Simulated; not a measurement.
`[SeH]C1OCS1` + `C=CCl` → `C=C(Cl)[SeH]` + `C1OCS1`  (formal exchange of groups at the Se–C bond)

Program: an electronic-structure code. Geometries: PBE0-D4/def2-TZVP. ΔE: electronic, gas phase. CCSD(T)/CBS adds triple-zeta CCSD(T) − MP2 to the extrapolated MP2 energy (def2 sets, frozen cores). This one scheme is used for every species. DFT in def2-TZVPP. B3LYP here is the variant with VWN-RPA as its local correlation; programs differ in this. For Se outer-core shells are correlated without core-valence functions, which leaves a few kJ/mol of doubt a bond. Scalar relativity is left out up to krypton. Each species was taken in one conformer, which may not be the lowest.

| level | ΔE (kcal/mol) | difference from CCSD(T)/CBS |
| --- | --- | --- |
| r2SCAN-D4 | 3.9 | 0.4 |
| PBE0-D4 | 3.4 | -0.1 |
| B3LYP-D4 | 3.9 | 0.4 |
| ωB97X-V | 3.1 | -0.4 |
| ωB97M-V | 3.4 | -0.1 |
| B2PLYP | 3.5 | 0.0 |
| PBE | 4.0 | 0.5 |
| r2SCAN | 3.8 | 0.3 |
| PBE0 | 3.3 | -0.2 |
| B3LYP | 3.6 | 0.1 |
| MP2/def2-TZVPP | 2.9 | -0.6 |
| SCS-MP2/def2-TZVPP | 2.7 | -0.8 |
| CCSD(T)/def2-TZVPP | 3.3 | -0.2 |
| SCS-MP2/def2-QZVPP | 2.8 | -0.7 |
| HF/CBS(def2) | 2.6 | -0.9 |
| MP2/CBS(def2) | 3.2 | -0.3 |
| CCSD(T)/CBS | 3.5 | 0 |

Largest T1 diagnostic among the species: 0.012.

From PBE to PBE0 (25 % exact exchange), in def2-TZVPP and without D4, ΔE moves by −0.7 kcal/mol.

CCSD(T)/CBS has its own doubt, a few kJ/mol and more with outer-core shells, so smaller differences from it don't rank the levels.

Wall-clock times of runs on species here (6 to 9 atoms): PBE0-D4/def2-TZVPP single point (4 runs), 0.6 to 4.2 s each; B97M-V/def2-TZVPP single point (3 runs), 1.4 to 13 s each; MP2/def2-QZVPP single point (3 runs), 13 to 31 s each; CCSD(T)/def2-TZVPP single point (4 runs), 4.2 s to 3.8 min each. They ran on 2 to 4 threads of various Arm Neoverse and Intel Xeon processors. The hosts were shared with other jobs. The program was a development build.
